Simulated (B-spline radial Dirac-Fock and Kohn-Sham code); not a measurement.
How the binding energies of Th¹⁷⁺ add up

System: Th¹⁷⁺, configuration [Xe] 4f14 5d5; nuclear rms radius 5.7848 fm (A = 232).

Model: multi-electron Dirac-Fock with separately optimised hole states, Breit and Lamb-shift corrections added in first order. Program: a radial finite-basis atomic code. No correlation. Energies are counted from the vacuum level.

All terms are in eV, carry their sign (relaxation lowers the binding energy) and add up to the binding energy; ⟨r⟩ is the mean radius of the orbital in the initial state.

```csv
subshell,−ε (Koopmans),relaxation,Gaunt,retardation,self-energy,vacuum polarisation,binding energy,⟨r⟩ (bohr)
1s,110768.1,-93.59,-491.94,47.35,-312.36,75.53,109993.1,0.014
2s,20971.7,-52.73,-59.10,4.54,-50.29,11.67,20825.8,0.058
2p1/2,20192.6,-58.33,-99.89,9.73,-3.86,1.25,20041.5,0.048
2p3/2,16755.0,-52.74,-64.08,15.04,-4.55,-0.35,16648.3,0.057
3s,5580.0,-26.48,-11.63,0.88,-11.81,2.72,5533.7,0.152
3p1/2,5227.4,-27.97,-19.73,1.60,-1.20,0.32,5180.4,0.143
3p3/2,4431.0,-24.95,-12.23,3.03,-1.20,-0.11,4395.6,0.161
3d3/2,3871.8,-28.48,-8.87,0.87,0.76,-0.12,3835.9,0.139
3d5/2,3709.6,-27.47,-6.22,0.94,0.34,-0.11,3677.1,0.144
4s,1684.7,-8.59,-2.72,0.22,-3.12,0.72,1671.2,0.331
4p1/2,1525.7,-8.72,-4.65,0.37,-0.26,0.08,1512.5,0.330
4p3/2,1317.1,-7.26,-2.64,0.73,-0.26,-0.04,1307.6,0.364
4d3/2,1061.3,-7.55,-1.52,0.13,0.22,-0.04,1052.5,0.362
4d5/2,1022.3,-7.11,-0.89,0.16,0.12,-0.03,1014.5,0.373
4f5/2,686.4,-7.75,0.00,-0.07,0.19,-0.03,678.8,0.363
4f7/2,676.6,-7.51,0.28,-0.06,0.15,-0.03,669.4,0.368
5s,613.7,-1.31,-0.69,0.05,-0.80,0.19,611.2,0.684
5p1/2,547.4,-1.26,-1.10,0.09,-0.05,0.02,545.0,0.707
5p3/2,495.0,-0.98,-0.62,0.18,-0.05,-0.01,493.5,0.769
5d,393.0,-0.76,-0.20,0.03,0.04,-0.01,392.1,0.852
```

For the deepest level, K (1s), the Breit terms make up -0.404 % of the binding energy, QED -0.215 % and orbital relaxation -0.085 %.

Spin-orbit splittings: 2p 3393.2 eV, 3p 784.9 eV, 3d 158.8 eV, 4p 204.9 eV, 4d 38.00 eV, 4f 9.39 eV, 5p 51.52 eV.

Going to the tabulated ground configuration of the next ion removes an electron from O4,5 (5d), computed at 392.1 eV. NIST lists 389 ± 3 eV as the ionisation energy of this species (theoretical), -3.09 eV from the computed value. Where a p, d or f shell is open in either ion the computed value averages over both j values and all terms, while the table refers to the lowest levels; that difference holds spin-orbit splitting (largest in heavy or highly charged ions), term energies where several electrons share open shells, and correlation, and it can reach 10 % or more.
